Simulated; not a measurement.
Reactions of ethanol (`CCO`).

Computed with an electronic-structure code on PBE0-D4/def2-TZVP structures; ΔE is electronic, products minus reactants. CCSD(T)/CBS is the MP2 limit (def2-TZVPP, def2-QZVPP) plus CCSD(T) − MP2 in def2-TZVPP, frozen cores. This one scheme is used for every species, atoms too. Functionals use def2-TZVPP. No spin–orbit coupling; open shells (•) take unrestricted orbitals. Spin–orbit coupling would lower the free atoms: a little for C, O. def2 core potentials past Kr. Bonds to Br, Ga, Sb, Sn are less sure, by a few kJ/mol each and by 10 to 20 or more in all where they break to atoms, as the def2 sets lack core-valence functions. Scalar relativity is left out up to krypton. One conformer a species, not always the lowest.

```json
{"reaction": "ethanol → H• + `CC[O]`•", "ωB97M-V (kJ/mol)": "462", "CCSD(T)/CBS(def2) (kJ/mol)": "478"}
{"reaction": "ethanol + `[OH][Ga]([Br])[O][SiH3]` → `C[O][Ga]([Br])[O][SiH3]` + CH₃OH", "ωB97M-V (kJ/mol)": "72", "CCSD(T)/CBS(def2) (kJ/mol)": "73"}
{"reaction": "ethanol + CH₃SH → `CSCO` + CH₄", "ωB97M-V (kJ/mol)": "-15", "CCSD(T)/CBS(def2) (kJ/mol)": "-15"}
{"reaction": "ethanol + `CCCCCS` → `CCCCCCCS` + H₂O", "ωB97M-V (kJ/mol)": "-38", "CCSD(T)/CBS(def2) (kJ/mol)": "-46"}
{"reaction": "ethanol + `[CH3][SbH][OH]` → `CC[O][SbH][CH3]` + H₂O", "ωB97M-V (kJ/mol)": "-3", "CCSD(T)/CBS(def2) (kJ/mol)": "-8"}
{"reaction": "ethanol → `[CH2]` (triplet) + CH₃OH", "ωB97M-V (kJ/mol)": "451", "CCSD(T)/CBS(def2) (kJ/mol)": "448"}
{"reaction": "ethanol → dimethyl ether", "ωB97M-V (kJ/mol)": "49", "CCSD(T)/CBS(def2) (kJ/mol)": "52"}
{"reaction": "ethanol → 2 C• + 6 H• + O•", "ωB97M-V (kJ/mol)": "3395", "CCSD(T)/CBS(def2) (kJ/mol)": "3393"}
{"reaction": "ethanol + `[NH2][SnH]([F])[Cl]` → `C[NH][SnH]([F])[Cl]` + CH₃OH", "ωB97M-V (kJ/mol)": "56", "CCSD(T)/CBS(def2) (kJ/mol)": "53"}
{"reaction": "ethanol + `[OH]`• → `CC[O]`• + H₂O", "ωB97M-V (kJ/mol)": "-57", "CCSD(T)/CBS(def2) (kJ/mol)": "-51"}
```

Largest T1 diagnostic: 0.018, for `CC[O]`•.

Wall times of runs on species here (2 to 24 atoms): PBE0-D4/def2-TZVPP single point (18 runs), 0.2 to 12 s each on 2 to 4 threads, plus one NVIDIA H100 GPU for 4 of the runs; PBE0-D4/def2-TZVP vibrational analysis (14 runs), 0.8 s to 2.5 min each on 2 to 4 threads, plus one NVIDIA H100 GPU for one of the runs. They ran on various AMD EPYC, Arm Neoverse and Intel Xeon processors (where recorded). Some hosts and some GPUs were shared, and the program was a development build.
